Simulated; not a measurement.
Calculated with an electronic-structure code (gas phase, PBE0-D4/def2-TZVP geometries, no zero-point term in ΔE). CCSD(T)/CBS adds triple-zeta CCSD(T) − MP2 to the extrapolated MP2 energy (def2 sets, frozen cores). This one scheme is used for every species. DFT in def2-TZVPP. B3LYP here is the variant with VWN-RPA as its local correlation; programs differ in this. HSE06 is defined as in plane-wave codes. One conformer a species, not always the lowest.

`C=N[SiH2]CF` + NH₃ → `N[SiH2]CF` + `C=N`  (ligand exchange at the Si–N bond)

```
             level  ΔE (kJ/mol)  difference from CCSD(T)/CBS
          B3LYP-D4         -7.1                          2.4
          HSE06-D4         -7.8                          1.7
            revPBE         -7.9                          1.6
              BLYP         -8.4                          1.1
              PBE0         -9.6                         -0.1
             B3LYP         -9.8                         -0.3
             BHLYP        -11.3                         -1.8
         CAM-B3LYP        -11.7                         -2.2
RPA@PBE/def2-TZVPP        -11.6                         -2.1
      MP2/def2-SVP        -11.2                         -1.7
  CCSD(T)/def2-SVP        -13.1                         -3.6
    MP2/def2-TZVPP         -7.8                          1.7
   CCSD/def2-TZVPP        -11.7                         -2.2
     HF/def2-QZVPP        -12.0                         -2.5
     MP2/CBS(def2)         -6.9                          2.6
    CCSD/CBS(def2)        -10.8                         -1.3
       CCSD(T)/CBS         -9.5                            0
```

Largest T1 diagnostic among the species: 0.012.

At CCSD(T), def2-SVP lies −3.7 kJ/mol from the extrapolated value and def2-TZVPP −0.9 kJ/mol. Leaving LDA and LC-ωPBE aside and taking each functional with its dispersion term where it has one, the values, not all of them listed here, spread over 5.3 kJ/mol, from ωB97X-V to BLYP-D4.

CCSD(T)/CBS has its own doubt, a few kJ/mol and more with outer-core shells, so smaller differences from it don't rank the levels.

Wall-clock times of runs on species here (4 to 11 atoms): BLYP-D4/def2-TZVPP single point (4 runs), 0.46 to 2.2 s each on 2 to 4 threads; CCSD(T)/def2-SVP single point (4 runs), 0.51 to 4.7 s each on 2 to 4 threads; B3LYP-D4/def2-TZVPP single point (4 runs), 0.83 to 4.8 s each on 2 to 4 threads; CCSD(T)/def2-QZVPP single point (2 runs), 10 to 21 s each on 2 threads; MP2/def2-QZVPP single point (2 runs), 21 to 22 s each on 2 to 4 threads; PBE0-D4/def2-TZVP vibrational analysis (4 runs), 7.5 s to 2.2 min each on 2 to 4 threads. They ran on AMD EPYC 7R13 or Arm Neoverse V2 (where recorded). Some hosts were shared, and the program was a development build.
